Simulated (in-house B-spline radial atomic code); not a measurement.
Atomic self-consistent-field run: Rf²⁹⁺. Level of theory: Dirac-Hartree-Fock, average of configuration, Fermi nucleus of rms radius 5.95324 fm; calculated with an all-electron radial atomic-structure program (B-spline basis).

Command:
```bash
python run_scf.py task.json out
```
Settings (nuclear radius in fm, mass in u):
```
Z                104
configuration    [Xe] 4f14 5d7
hamiltonian      dirac
method           hf
spin_polarised   False
nucleus          fermi
rms_radius       5.95324
atomic_mass      267.12179
speed_of_light   137.035999084
```

Output (hartree, bohr):
```
 radial grid: 60 intervals, B-splines of order 8, outer radius 4.8822 bohr

 iter        energy (Eh)    residual
    1      -38191.148370    5.86e+00
    2      -38329.473982    2.28e+00
    3      -38350.125802    7.17e-01
    4      -38352.242760    2.30e-01
    5      -38352.441381    8.02e-02
    6      -38352.475272    3.06e-03
    7      -38352.475288    2.79e-04
    8      -38352.475288    1.12e-05
    9      -38352.475288    2.98e-07

 total energy                    -38352.47529
 kinetic                           50938.0081
 electron-nucleus                -100382.7096
 electron-electron                 11092.2262

 first-order corrections (not in the total)
   Gaunt                            66.2409
   retardation                      -6.8410
   frequency dependence             -1.8193
   self-energy                      59.2586
   Uehling                         -18.2356
   Wichmann-Kroll                    1.0960
   recoil                            0.0416

 orbital      occ     eigenvalue          <r>       <r^2>       <1/r>     <1/r^3>       r_max    small
 1s1/2      2.000     -5839.3388    0.0112445 0.000181325     155.764           -    0.006359  1.71e-01
 2s1/2      2.000     -1177.9521    0.0462387  0.00261116     40.6536           -     0.03976  4.13e-02
 2p1/2      2.000     -1141.4570    0.0366814   0.0017411     40.7537           -     0.02718  4.17e-02
 2p3/2      4.000      -876.9598     0.048655  0.00289079     26.2985     55583.5     0.03778  3.31e-02
 3s1/2      2.000      -334.4815     0.121251   0.0170086     14.5288           -      0.1132  1.44e-02
 3p1/2      2.000      -317.6421     0.113022   0.0150673     14.4605           -      0.1039  1.44e-02
 3p3/2      4.000      -254.1806     0.134252   0.0210087     10.6303     14640.2      0.1245  1.20e-02
 3d3/2      4.000      -228.3978     0.115081   0.0155544      10.509     2623.49      0.0949  1.18e-02
 3d5/2      6.000      -216.6864     0.121088   0.0170937     9.84907     1863.24      0.1002  1.12e-02
 4s1/2      2.000      -114.2791     0.260158   0.0765665     6.23372           -      0.2504  5.51e-03
 4p1/2      2.000      -106.3247     0.256593   0.0751111     6.13235           -      0.2454  5.42e-03
 4p3/2      4.000       -88.4270     0.294698   0.0986903     4.85971     4210.91      0.2829  4.53e-03
 4d3/2      4.000       -76.0234     0.287352     0.09506     4.68142     729.866      0.2693  4.29e-03
 4d5/2      6.000       -72.8921     0.298066    0.102037     4.44926     503.117      0.2796  4.08e-03
 5s1/2      2.000       -48.4129     0.510281    0.290332     2.93216           -      0.4991  2.08e-03
 5p1/2      2.000       -44.7836     0.518775    0.301179     2.84514           -      0.5054  2.01e-03
 5p3/2      4.000       -39.4159     0.580907    0.376792     2.39297     1265.96      0.5699  1.72e-03
 4f5/2      6.000       -56.6305     0.278037   0.0891802     4.21926     133.123      0.2311  3.72e-03
 4f7/2      8.000       -55.7442     0.283028   0.0922452     4.13283     122.526      0.2355  3.63e-03
 5d3/2      2.800       -33.9728     0.603574    0.409575      2.2478      210.19       0.587  1.56e-03
 5d5/2      4.200       -33.0848     0.621102    0.433266     2.16309     144.964      0.6052  1.50e-03

 Slater integrals (Eh)
   F0(5p1/2,5p1/2)               1.727048
   F0(5p1/2,5p3/2)               1.622411
   G2(5p1/2,5p3/2)               0.792610
   F0(5p1/2,5d3/2)               1.586490
   G1(5p1/2,5d3/2)               0.976482
   F0(5p1/2,5d5/2)               1.557869
   G3(5p1/2,5d5/2)               0.582510
   F0(5p3/2,5p3/2)               1.541761
   F2(5p3/2,5p3/2)               0.830698
   F0(5p3/2,5d3/2)               1.511577
   F2(5p3/2,5d3/2)               0.805488
   G1(5p3/2,5d3/2)               1.021364
   G3(5p3/2,5d3/2)               0.654663
   F0(5p3/2,5d5/2)               1.488369
   F2(5p3/2,5d5/2)               0.791004
   G1(5p3/2,5d5/2)               1.000953
   G3(5p3/2,5d5/2)               0.640240
   F0(5d3/2,5d3/2)               1.484082
   F2(5d3/2,5d3/2)               0.786489
   F0(5d3/2,5d5/2)               1.462369
   F2(5d3/2,5d5/2)               0.774833
   G2(5d3/2,5d5/2)               0.770555
   G4(5d3/2,5d5/2)               0.534163
   F0(5d5/2,5d5/2)               1.442031
   (list cut)
```


For the Dirac Hamiltonian the kinetic term is c α·p + (β - 1)c².

Timing: a run of the calculation behind this took 0.84 s (wall time) on one thread (processor not recorded).
